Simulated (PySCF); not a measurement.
Here is a job for PySCF.
```python
from pyscf import gto, scf, dft, solvent

mol = gto.M(
    atom='''
Se    0.18780173    0.17169462    0.76412780
C     0.77659333   -1.39491397   -0.31192839
C     1.32133713   -0.99153453   -1.66442038
H    -0.08467062   -2.05910247   -0.40462142
H     1.53574986   -1.87656944    0.30439133
H     2.19103120   -0.34725302   -1.55319095
H     0.56567817   -0.45573709   -2.23714675
H     1.61339919   -1.87738660   -2.22550687
S    -1.39856028    0.92770655   -0.50307690
H    -2.41706491    0.25381792    0.04305251
''',
    basis='6-31g',
    verbose=3,
)

mf = dft.RKS(mol)
mf.xc = 'm062x'
mf = mf.PCM()
mf.with_solvent.method = 'COSMO'
mf.with_solvent.eps = 4.7113
mf.kernel()
```

What is the computed Mulliken (on the basis functions themselves) charges in atom order (PySCF with M062X/6-31G, COSMO(chloroform))?

Se1 0.20, C2 -0.57, C3 -0.44, H4 0.21, H5 0.22, H6 0.17, H7 0.18, H8 0.17, S9 -0.26, H10 0.12

Estimate the total energy that M062X/6-31G, COSMO(chloroform) returns for this input.

-2879.0797 Eh

Estimate the number of basis functions that M062X/6-31G, COSMO(chloroform) returns for this input.

70

Roughly what does it cost on one core?

about 25 core-seconds (a rough figure).
